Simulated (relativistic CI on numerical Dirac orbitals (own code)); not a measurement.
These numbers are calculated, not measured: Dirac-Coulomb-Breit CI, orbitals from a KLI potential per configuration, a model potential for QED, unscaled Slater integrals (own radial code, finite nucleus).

Configurations in the expansion (outside the closed core [Ar]): 3d10 4s2, 3d10 4s 4p, 3d10 4p2, 3d10 4s 4d, 3d10 4s 4f, 3d10 4d2, 3d10 4p 4d, 3d10 4f2, 3d10 4p 4f, 3d10 4d 4f, 3d10 4s 5s, 3d10 4s 5p, 3d10 4s 5d, 3d10 4s 5f, 3d10 4s 5g, 3d10 4s 6s, 3d10 4s 6p, 3d10 4s 6d, 3d9 4s2 4p, 3d10 4s 6f, 3d10 4s 7s, 3d9 4s2 4d, 3d9 4s2 4f, 3d9 4s2 5s, 3d9 4s2 5p, 3d9 4s2 5d. Double excitations out of closed p, d and f shells are left out; levels of such configurations are missing from the list, as are those of other unlisted configurations, and high levels can miss mixing partners. These lack a partner that the ground configuration has and come out too high: 3d9 4s2 4p, 3d9 4s2 4d, 3d9 4s2 4f, 3d9 4s2 5s, 3d9 4s2 5p.

At this charge energies of transitions that change n are usually good to better than 1 %, and those within a shell (Δn = 0) to a few per cent.

Outline of the computed level scheme of Cf LXIX. Lowest level of each configuration: 3d10 4s2 1S_0 at 0.00 eV; 3d10 4s 4p 3P°_0 at 147.48 eV; 3d10 4p2 3P_0 at 335.07 eV; 3d10 4s 4d 3D_1 at 846.85 eV; 3d10 4p 4d 3F°_2 at 1001.78 eV; 3d10 4s 4f 3F°_2 at 1188.93 eV; 3d10 4p 4f 3G_3 at 1351.25 eV; 3d10 4d2 3F_2 at 1704.60 eV.

Some strong electric-dipole decays among the lowest 45 levels: 3d10 4d2 3P_0 → 3d10 4p 4d 3D°_1 (1.5e+13 s⁻¹); 3d10 4p2 1S_0 → 3d10 4s 4p 1P°_1 (1.2e+13 s⁻¹); 3d10 4p 4d 3D°_1 → 3d10 4p2 3P_0 (1.0e+13 s⁻¹); 3d10 4s 4d 3D_2 → 3d10 4s 4p 3P°_1 (1.0e+13 s⁻¹); 3d10 4p 4d 3F°_3 → 3d10 4s 4d 3D_2 (8.2e+12 s⁻¹); 3d10 4s 4p 1P°_1 → 3d10 4s2 1S_0 (8.1e+12 s⁻¹); 3d10 4d2 3P_1 → 3d10 4p 4d 3P°_2 (7.7e+12 s⁻¹); 3d10 4d2 3F_2 → 3d10 4p 4d 3F°_2 (7.7e+12 s⁻¹).

LS names give the leading component of a level, which can be under half, so a name can repeat, a term be missing and a line seem to break the LS rules.

The run behind this took 2.1 s (wall time) on one thread of Arm Neoverse V1. The host was shared with other jobs, which can slow a run.
